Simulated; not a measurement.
Values are calculated unless marked as measured or tabulated.
Species: neutral lithium. Configuration: [He] 2s1. Code: a radial shooting solver on a logarithmic mesh with Libxc functionals. Model: scalar-relativistic Kohn-Sham, LDA (Slater exchange, Perdew-Wang correlation), spin-polarised, spherical densities, finite nucleus; open shells are filled with parallel spins first; Fermi nuclear charge, rms radius 2.444 fm.

Local quantities along the radius. ELF = 1/(1 + alpha^2) is the electron localisation function; alpha = (tau - tau_W)/tau_unif compares the Pauli kinetic energy density with that of the uniform gas (summed over spins); 4 pi r^2 rho is in e/bohr; s = |grad rho|/(2 (3 pi^2)^(1/3) rho^(4/3)) is the reduced gradient. tau is taken from the large components.

| r (bohr) | ELF | alpha | 4 pi r^2 rho | s |
|---|---|---|---|---|
| 0.02317 | 1.000 | 4.331e-07 | 0.07975 | 0.4258 |
| 0.02875 | 1.000 | 6.914e-07 | 0.1188 | 0.4299 |
| 0.03569 | 1.000 | 1.115e-06 | 0.1755 | 0.4351 |
| 0.04429 | 1.000 | 1.820e-06 | 0.2568 | 0.4417 |
| 0.05497 | 1.000 | 3.016e-06 | 0.3712 | 0.4501 |
| 0.06822 | 1.000 | 5.090e-06 | 0.5285 | 0.4607 |
| 0.08467 | 1.000 | 8.786e-06 | 0.7384 | 0.4740 |
| 0.1051 | 1.000 | 0.00001559 | 1.008 | 0.4910 |
| 0.1304 | 1.000 | 0.00002861 | 1.339 | 0.5126 |
| 0.1619 | 1.000 | 0.00005475 | 1.717 | 0.5403 |
| 0.2009 | 1.000 | 0.0001102 | 2.112 | 0.5762 |
| 0.2493 | 1.000 | 0.0002363 | 2.469 | 0.6235 |
| 0.3094 | 1.000 | 0.0005463 | 2.713 | 0.6868 |
| 0.3841 | 1.000 | 0.001386 | 2.768 | 0.7733 |
| 0.4767 | 1.000 | 0.003934 | 2.583 | 0.8950 |
| 0.5916 | 1.000 | 0.01282 | 2.166 | 1.071 |
| 0.7342 | 0.998 | 0.04939 | 1.596 | 1.335 |
| 0.9112 | 0.950 | 0.2292 | 1.012 | 1.729 |
| 1.131 | 0.408 | 1.205 | 0.5509 | 2.241 |
| 1.404 | 0.045 | 4.592 | 0.2854 | 2.390 |
| 1.756 | 0.063 | 3.873 | 0.2004 | 1.220 |
| 2.179 | 0.649 | 0.7358 | 0.2244 | 0.5003 |
| 2.705 | 0.992 | 0.09016 | 0.2673 | 0.6224 |
| 3.357 | 1.000 | 0.009420 | 0.2704 | 0.9514 |
| 4.166 | 1.000 | 0.0008116 | 0.2167 | 1.411 |
| 5.171 | 1.000 | 0.00005272 | 0.1317 | 2.143 |
| 6.418 | 1.000 | 2.316e-06 | 0.05773 | 3.487 |
| 7.965 | 1.000 | 6.017e-08 | 0.01719 | 6.272 |
| 9.885 | 1.000 | 7.761e-10 | 0.003256 | 12.82 |
| 12.27 | 1.000 | 3.716e-12 | 0.0003651 | 30.70 |

On this mesh the ELF has minima near r = 1.6 bohr, which separate the shells.

The calculation behind this took 0.06 s on one thread (processor not recorded).
